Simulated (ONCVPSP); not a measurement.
# Scattering properties, ONCV potential for astatine

ONCVPSP 4.0.1 input, shortened (lines: element, Z, core and valence counts, functional; n l f; lmax; l rc ep ncon nbas qcut; lloc lpopt rc5 dvloc0; l nproj debl; icmod fcfact rcfact), LDA (Perdew-Wang 92), scalar-relativistic:

```
  At 85.00   10    5  -001012      upf
    1    0    2.00
    2    0    2.00
    2    1    6.00
    3    0    2.00
    3    1    6.00
    3    2   10.00
    4    0    2.00
    4    1    6.00
    4    2   10.00
    4    3   14.00
    5    0    2.00
    5    1    6.00
    5    2   10.00
    6    0    2.00
    6    1    4.75
    3
    0    1.10    0.00    4    7    8.70
    1    1.55    0.00    4    7   10.20
    2    1.05    0.00    3    8    8.90
    3    1.55    0.07    4    8    7.10
    2    5    1.05    0.00
    0    2    1.80
    1    2    3.80
    2    0    0.50
    3    1    1.00
    1    0.55    0.00
```

The phase is arctan(r·R′/R) of the radial function R(r), unwrapped; energies in Ha, scanned from -8 to 5 Ha. A pole is an energy at which the radial function vanishes at the test radius. The pseudo phase is shifted by a multiple of π to meet the all-electron one at the reference energy, and phase errors are pseudo minus all-electron; the curves can meet again beyond the range given. Levels narrower than the energy grid can be missing from the lists of poles.

Question: For each channel, where are the poles, and over which energies does the pseudopotential scatter like the atom?

Answer:

```json
{"channel": "s", "radius (bohr)": "1.12", "reference energy (Ha)": "-0.80", "poles, all-electron": "-4.95", "poles, pseudo": "-4.96", "unbroken range about the reference energy with phases within 0.05 rad": "the whole range", "phase error 1 Ha above the reference energy (rad)": "-0.000"}
{"channel": "p", "radius (bohr)": "1.57", "reference energy (Ha)": "-0.32", "poles, all-electron": "-4.05", "poles, pseudo": "-4.05", "unbroken range about the reference energy with phases within 0.05 rad": "the whole range", "phase error 1 Ha above the reference energy (rad)": "+0.001"}
{"channel": "d", "radius (bohr)": "1.07", "reference energy (Ha)": "-1.54", "poles, all-electron": "4.64", "poles, pseudo": "4.20", "unbroken range about the reference energy with phases within 0.05 rad": "the whole range", "phase error 1 Ha above the reference energy (rad)": "-0.001"}
{"channel": "f", "radius (bohr)": "1.57", "reference energy (Ha)": "0.07", "poles, all-electron": "-7.22, 3.18", "poles, pseudo": "3.37", "unbroken range about the reference energy with phases within 0.05 rad": "-7.2 to 4.6", "phase error 1 Ha above the reference energy (rad)": "+0.007"}
```

Phases in the s channel:

```
E (Ha)  all-electron  pseudo
 -7.96        -0.904  -0.904
 -7.60        -1.099  -1.099
 -7.24        -1.232  -1.232
 -6.88        -1.326  -1.326
 -6.52        -1.397  -1.397
 -6.16        -1.451  -1.451
 -5.80        -1.494  -1.494
 -5.44        -1.530  -1.530
 -5.08        -1.561  -1.561
 -4.72        -1.588  -1.588
 -4.36        -1.612  -1.612
 -4.00        -1.634  -1.634
 -3.64        -1.654  -1.654
 -3.28        -1.673  -1.674
 -2.92        -1.692  -1.692
 -2.56        -1.711  -1.711
 -2.20        -1.729  -1.729
 -1.84        -1.748  -1.748
 -1.48        -1.767  -1.767
 -1.12        -1.787  -1.787
 -0.76        -1.808  -1.808
 -0.40        -1.831  -1.831
 -0.04        -1.856  -1.856
  0.32        -1.884  -1.884
  0.68        -1.915  -1.915
  1.04        -1.951  -1.951
  1.40        -1.992  -1.992
  1.76        -2.041  -2.041
  2.12        -2.099  -2.100
  2.48        -2.170  -2.171
  2.84        -2.258  -2.261
  3.20        -2.369  -2.374
  3.56        -2.510  -2.518
  3.92        -2.687  -2.700
  4.28        -2.902  -2.921
  4.64        -3.144  -3.168
  5.00        -3.389  -3.417
```

The ONCVPSP run behind this needed 5 s of wall time on one thread (processor not recorded).
